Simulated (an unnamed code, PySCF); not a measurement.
C5H12Si. Atoms are numbered in the order given.

```xyz
18

C     -1.6721    -1.6775     0.3230
C     -0.8643    -0.5660    -0.3139
C     -1.4078     0.8844    -0.1908
C     -0.0918     1.7017    -0.2559
Si     0.7710     0.1322     0.3670
C      2.4298    -0.4079    -0.3248
H     -1.8060    -1.5053     1.4035
H     -1.1809    -2.6562     0.2049
H     -2.6782    -1.7598    -0.1231
H     -0.7000    -0.7804    -1.3868
H     -2.1722     1.1579    -0.9393
H     -1.8752     1.0109     0.8015
H      0.1900     1.9179    -1.2998
H     -0.0721     2.6433     0.3102
H      0.8045     0.0755     1.8662
H      2.4257    -0.3775    -1.4251
H      3.2375     0.2498     0.0335
H      2.6697    -1.4360    -0.0103
```
Charge 0, spin multiplicity 1.

The structure is a stationary point at PBE0-D3(BJ)/def2-SVP. The structure was generated by enumeration; whether it is a known compound was not checked.

Vertical ionisation energy (IE) and electron affinity (EA) in eV. Rows of orbital energies are one-electron estimates. Where ΔSCF, EOM or ADC give a negative EA the extra electron is unbound and the value depends on the basis.

| level | IE | EA |
|---|---|---|
| −ε(HOMO), −ε(LUMO), PBE0/def2-TZVP (PySCF) | 7.31 | -0.89 |
| −ε(HOMO), −ε(LUMO), PBE/def2-TZVP (PySCF) | 6.10 | -0.07 |
| ΔSCF, PBE0/def2-SVPD (unnamed code), final states of multiplicity 2 and 2 | (withheld) | (withheld) |
| ΔSCF, PBE/def2-SVPD (unnamed code), final states of multiplicity 2 and 2 | 8.89 | -1.58 |

Fill in the missing entries. (The exact figures need the calculation; the answer reports its results.)


- ΔSCF, PBE0/def2-SVPD (unnamed code), final states of multiplicity 2 and 2, IE: 9.19
- ΔSCF, PBE0/def2-SVPD (unnamed code), final states of multiplicity 2 and 2, EA: -1.77

What vertical singlet–triplet gap does ΔSCF give with PBE0/def2-SVPD (unnamed code) and with PBE/def2-SVPD (unnamed code)? (Estimate from the structure and the level; the computed values follow.)

6.51 and 6.12 eV (triplet above singlet where positive).
